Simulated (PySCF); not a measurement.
**Radial density of Rn (radon, neutral)**

PBEsol, [Xe] 4f14 5d10 6s1 6p6 7p1, 6s spin antiparallel (an excited configuration). Calculation: PySCF 2.14, in aug-cc-pVQZ-PP with ECP60MDF (7s7p5d3f2g, 92 functions); a scalar-relativistic core potential. This is the valence pseudo-density: the core potential removes the inner electrons and smooths the orbitals near the nucleus.

| r (bohr) | 4πr²ρ (e/bohr) | 4πr²(ρα − ρβ) |
| --- | --- | --- |
| 0.00239 | 1.168e-05 | 0.0000 |
| 0.00402 | 3.141e-05 | 0.0000 |
| 0.00676 | 7.844e-05 | 0.0000 |
| 0.0114 | 0.0001733 | 0.0000 |
| 0.0191 | 0.0003362 | -0.0001 |
| 0.0322 | 0.0005180 | -0.0001 |
| 0.0541 | 0.0006761 | -0.0001 |
| 0.0910 | 0.001374 | -0.0001 |
| 0.153 | 0.008736 | -0.0001 |
| 0.257 | 0.1360 | -0.0030 |
| 0.433 | 3.541 | -0.0934 |
| 0.728 | 23.96 | -0.1135 |
| 1.22 | 13.12 | -0.4177 |
| 2.06 | 4.805 | -0.5855 |
| 3.46 | 0.8992 | 0.0043 |
| 5.83 | 0.1839 | 0.1693 |
| 9.80 | 0.08371 | 0.0837 |
| 16.5 | 8.891e-05 | 0.0001 |

Energies and moments cover only the electrons outside the core potential. Spin-orbit coupling, absent here, splits the open shell strongly. The outer electron is Rydberg-like, and this basis confines it to a smaller radius and binds it less than a complete one would. With the s spin flipped the determinant is a mixture of two multiplicities, not a spectroscopic state.
